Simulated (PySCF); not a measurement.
## At+: excitation energy

At+ [Xe] 4f14 5d10 6s2 6p4 (3P) → At+ [Xe] 4f14 5d10 6s2 6p3 6d1 (5D), as a difference of total energies. Calculation: PySCF 2.14, in aug-cc-pVQZ-DK3; scalar relativity by spin-free X2C-1e. The calculations carry no spin-orbit coupling.

```
method  excitation energy (eV)
   UHF                   9.189
 B3LYP                   9.898
 TPSSh                   9.686
```

Spin-orbit coupling is strong in these open shells (close to jj coupling). The scalar numbers leave it out and a first-order estimate fails, so it can dominate the gap to the real levels.

The promoted electron is Rydberg-like, and one or two diffuse shells describe it only roughly, which tends to raise the upper state.
